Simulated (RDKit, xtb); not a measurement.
Molecule: chloro(difluoro)methane, CHClF2 (charge 0, singlet). SMILES: FC(F)Cl

Atoms: F1, C2, F3, Cl4, H5. Bonds: F1-C2, C2-F3, C2-Cl4, C2-H5.

Optimised bond lengths (Å) and angles (degrees) at several levels: MMFF94 with RDKit; UFF with RDKit; GFN1-xTB with xtb.

```json
[
 {"coordinate": "F1-C2", "MMFF94": "1.355", "UFF": "1.382", "GFN1-xTB": "1.337"},
 {"coordinate": "C2-F3", "MMFF94": "1.355", "UFF": "1.382", "GFN1-xTB": "1.337"},
 {"coordinate": "C2-Cl4", "MMFF94": "1.761", "UFF": "1.778", "GFN1-xTB": "1.749"},
 {"coordinate": "C2-H5", "MMFF94": "1.093", "UFF": "1.109", "GFN1-xTB": "1.097"},
 {"coordinate": "F1-C2-F3", "MMFF94": "107.0", "UFF": "109.5", "GFN1-xTB": "107.7"},
 {"coordinate": "F1-C2-Cl4", "MMFF94": "110.2", "UFF": "109.5", "GFN1-xTB": "109.8"},
 {"coordinate": "F1-C2-H5", "MMFF94": "109.4", "UFF": "109.5", "GFN1-xTB": "108.5"},
 {"coordinate": "Cl4-C2-H5", "MMFF94": "110.4", "UFF": "109.5", "GFN1-xTB": "112.2"}
]
```
